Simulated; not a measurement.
Values are calculated unless marked as measured or tabulated.
Numerical settings for the nobelium ion No3+, [Rn] 5f13. Level of theory: Dirac Kohn-Sham, PBE, spin-unpolarised, spherical densities, finite nucleus; open shells fill j = l - 1/2 first; Fermi nuclear charge, rms radius 5.9 fm (estimated from 0.836 A^(1/3) + 0.57 fm) (a radial shooting solver on a logarithmic mesh with Libxc functionals). The defaults (mesh step 0.008 in ln r, mesh end at 40 bohr or more with all orbitals vanishing there, Anderson mixing 0.5 over 9 steps, residual threshold near 1e-9 with the energy settled to 1e-9 hartree or 1e-11 of itself, here a cap of 87 iterations) give E = -36757.985 hartree and 5f7/2 at -35.198 eV in 15 iterations. Run on one thread of a shared host, so times are rough (Arm Neoverse V1): 0.21 s of CPU time, 0.21 s wall, 15 iterations on 2259 mesh points. Changes against that run (0 stands for a change within the tolerance of the run):

[
 {"setting": "mesh step in ln r 0.05", "iterations": "15", "converged": "yes", "E (mhartree)": "+0.577", "e(5f7/2) (meV)": "-0.118", "CPU (s)": "0.05"},
 {"setting": "mesh step in ln r 0.02", "iterations": "15", "converged": "yes", "E (mhartree)": "+0.00326", "e(5f7/2) (meV)": "0", "CPU (s)": "0.1"},
 {"setting": "mesh step in ln r 0.005", "iterations": "15", "converged": "yes", "E (mhartree)": "0", "e(5f7/2) (meV)": "0", "CPU (s)": "0.33"},
 {"setting": "mesh end (bohr) 5", "iterations": "15", "converged": "yes", "E (mhartree)": "+1.24", "e(5f7/2) (meV)": "+43.4", "CPU (s)": "0.2"},
 {"setting": "mesh end (bohr) 12", "iterations": "15", "converged": "yes", "E (mhartree)": "0", "e(5f7/2) (meV)": "0", "CPU (s)": "0.2"},
 {"setting": "residual threshold 1e-16", "iterations": "87", "converged": "no", "E (mhartree)": "0", "e(5f7/2) (meV)": "0", "CPU (s)": "0.55"},
 {"setting": "residual threshold 0.001", "iterations": "9", "converged": "yes", "E (mhartree)": "+0.012", "e(5f7/2) (meV)": "-55.5", "CPU (s)": "0.16"},
 {"setting": "mixing 1.5", "iterations": "16", "converged": "yes", "E (mhartree)": "0", "e(5f7/2) (meV)": "0", "CPU (s)": "0.22"},
 {"setting": "linear mixing, mixing 0.8", "iterations": "87", "converged": "no", "E (mhartree)": "+2.89e+04", "e(5f7/2) (meV)": "-1.5e+05", "CPU (s)": "1.9"},
 {"setting": "linear mixing, mixing 0.2", "iterations": "87", "converged": "no", "E (mhartree)": "0", "e(5f7/2) (meV)": "0", "CPU (s)": "0.79"},
 {"setting": "mixing history 20", "iterations": "22", "converged": "yes", "E (mhartree)": "0", "e(5f7/2) (meV)": "0", "CPU (s)": "0.27"},
 {"setting": "iteration cap 5", "iterations": "5", "converged": "no", "E (mhartree)": "+38.5", "e(5f7/2) (meV)": "-2.18e+03", "CPU (s)": "0.09"}
]

Settings that end as converged yet miss the energy by more than 1 mhartree: mesh end (bohr) 5 (+0.00124 hartree). A mesh that ends early acts as a hard wall.
